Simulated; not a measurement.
Values are calculated unless marked as measured or tabulated.
Species: Fr III. Configuration: [Hg] 6p5.

Level of theory: Dirac Kohn-Sham, LDA (Slater exchange, Perdew-Wang correlation), spin-unpolarised, spherical densities, finite nucleus; open shells are shared between the two j in proportion to 2j + 1; Fermi nuclear charge, rms radius 5.6951 fm (a radial shooting solver on a logarithmic mesh with Libxc functionals).

Energy parts (hartree):
total: -24304.8445
kinetic: 28925.1312
electron-nucleus: -61979.1938
Hartree: 9168.9041
exchange-correlation: -419.6860

Orbitals (lengths in bohr, moments of r in powers of bohr; r(max) is where P^2 peaks; r(90%) holds 90 % of the orbital's charge):
| orbital | occ. | eigenvalue (hartree) | r(90%) | <r> | r(max) | <1/r> |
|---|---|---|---|---|---|---|
| 1s1/2 | 2 | -3713.182 | 0.0273 | 0.01481 | 0.008962 | 111.2 |
| 2s1/2 | 2 | -679.2172 | 0.0969 | 0.06152 | 0.05281 | 27.80 |
| 2p1/2 | 2 | -654.4016 | 0.0843 | 0.05013 | 0.03816 | 27.78 |
| 2p3/2 | 4 | -547.6182 | 0.0970 | 0.05968 | 0.04647 | 21.36 |
| 3s1/2 | 2 | -167.9528 | 0.236 | 0.1600 | 0.1487 | 10.16 |
| 3p1/2 | 2 | -156.5590 | 0.228 | 0.1507 | 0.1380 | 10.08 |
| 3p3/2 | 4 | -132.3345 | 0.251 | 0.1680 | 0.1547 | 8.394 |
| 3d3/2 | 4 | -113.6746 | 0.226 | 0.1453 | 0.1194 | 8.299 |
| 3d5/2 | 6 | -108.6215 | 0.233 | 0.1505 | 0.1239 | 7.939 |
| 4s1/2 | 2 | -41.04332 | 0.502 | 0.3503 | 0.3324 | 4.344 |
| 4p1/2 | 2 | -35.98365 | 0.507 | 0.3497 | 0.3288 | 4.238 |
| 4p3/2 | 4 | -29.84572 | 0.557 | 0.3853 | 0.3619 | 3.652 |
| 4d3/2 | 4 | -21.61515 | 0.572 | 0.3852 | 0.3509 | 3.466 |
| 4d5/2 | 6 | -20.47264 | 0.588 | 0.3962 | 0.3608 | 3.340 |
| 4f5/2 | 6 | -9.70056 | 0.618 | 0.3945 | 0.3117 | 3.044 |
| 4f7/2 | 8 | -9.42033 | 0.626 | 0.4002 | 0.3161 | 2.996 |
| 5s1/2 | 2 | -8.70734 | 1.06 | 0.7502 | 0.7046 | 1.878 |
| 5p1/2 | 2 | -6.84019 | 1.13 | 0.7884 | 0.7303 | 1.763 |
| 5p3/2 | 4 | -5.51434 | 1.25 | 0.8716 | 0.8041 | 1.548 |
| 5d3/2 | 4 | -2.81180 | 1.49 | 1.015 | 0.8933 | 1.303 |
| 5d5/2 | 6 | -2.62768 | 1.54 | 1.048 | 0.9196 | 1.256 |
| 6s1/2 | 2 | -1.61463 | 2.48 | 1.735 | 1.570 | 0.7560 |
| 6p1/2 | 1.66667 | -1.13132 | 2.86 | 1.978 | 1.750 | 0.6558 |
| 6p3/2 | 3.33333 | -0.94286 | 3.20 | 2.218 | 1.961 | 0.5755 |

The highest occupied level is 6p3/2 at -25.656 eV. For comparison, the ionisation energy in NIST's Atomic Spectra Database is 34 eV (semi-empirical). In exact Kohn-Sham theory the highest level is minus the ionisation energy, but local and semilocal functionals leave it too shallow, through self-interaction and a potential that decays too fast; potentials with the right tail come closer.

Beside tabulated values, note that spin-unpolarised runs miss the spin-polarisation part of the exchange energy of open shells.

Time and hardware: the run behind this took 0.18 s of wall time on one thread of Intel Xeon Platinum 8559C. The host was shared with other jobs.
